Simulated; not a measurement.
The numbers below are computed, except where a source is named.
Neutral lawrencium inside a hard spherical wall (all orbitals vanish at R), configuration held at [Rn] 5f14 7s2 7p1 and not refilled when levels cross. Code: a radial shooting solver on a logarithmic mesh with Libxc functionals. Model: scalar-relativistic Kohn-Sham, PBE, spin-unpolarised, spherical densities, point nucleus. Eigenvalues in eV, with the zero of energy where the potential of the charges vanishes at infinity; a dash marks a level that is unbound or too diffuse for the functional's potential to be trusted. A positive occupied level is held by the wall or, in an anion where self-interaction has pushed it up, behind a barrier. The pressure on the wall is -dE/dV.

[
 {"R (bohr)": "free", "E (hartree)": "-37549.2144", "kinetic (hartree)": "47051.544", "e(6p)": "-32.350", "e(5f)": "-14.325", "e(7s)": "-6.574", "e(6d, empty)": "-2.952", "e(7p)": "-1.897", "e(6f, empty)": "-", "pressure (GPa)": "0"},
 {"R (bohr)": "20", "E (hartree)": "-37549.2144", "kinetic (hartree)": "47051.544", "e(6p)": "-32.349", "e(5f)": "-14.324", "e(7s)": "-6.573", "e(6d, empty)": "-2.951", "e(7p)": "-1.896", "e(6f, empty)": "1.079", "pressure (GPa)": "< 0.0001"},
 {"R (bohr)": "15", "E (hartree)": "-37549.2142", "kinetic (hartree)": "47051.546", "e(6p)": "-32.325", "e(5f)": "-14.300", "e(7s)": "-6.554", "e(6d, empty)": "-2.930", "e(7p)": "-1.877", "e(6f, empty)": "1.767", "pressure (GPa)": "0.00142"},
 {"R (bohr)": "12", "E (hartree)": "-37549.2128", "kinetic (hartree)": "47051.554", "e(6p)": "-32.224", "e(5f)": "-14.198", "e(7s)": "-6.472", "e(6d, empty)": "-2.841", "e(7p)": "-1.783", "e(6f, empty)": "2.713", "pressure (GPa)": "0.0177"},
 {"R (bohr)": "7", "E (hartree)": "-37549.1514", "kinetic (hartree)": "47051.862", "e(6p)": "-30.727", "e(5f)": "-12.676", "e(7s)": "-5.306", "e(6d, empty)": "-1.514", "e(7p)": "0.238", "e(6f, empty)": "8.291", "pressure (GPa)": "2.53"},
 {"R (bohr)": "6", "E (hartree)": "-37549.0631", "kinetic (hartree)": "47052.268", "e(6p)": "-29.520", "e(5f)": "-11.431", "e(7s)": "-4.168", "e(6d, empty)": "-0.354", "e(7p)": "2.326", "e(6f, empty)": "11.723", "pressure (GPa)": "8.96"},
 {"R (bohr)": "4", "E (hartree)": "-37548.0582", "kinetic (hartree)": "47056.272", "e(6p)": "-23.407", "e(5f)": "-4.799", "e(7s)": "5.550", "e(6d, empty)": "7.102", "e(7p)": "19.018", "e(6f, empty)": "30.048", "pressure (GPa)": "198"},
 {"R (bohr)": "2", "E (hartree)": "-37521.6616", "kinetic (hartree)": "47153.280", "e(6p)": "39.951", "e(5f)": "55.080", "e(7s)": "170.11", "e(6d, empty)": "98.083", "e(7p)": "233.72", "e(6f, empty)": "176.47", "pressure (GPa)": "35800"}
]

Cost: 8 timed runs behind this needed 0.14 to 0.17 s of wall time each (median 0.16 s), on one thread (processor not recorded).
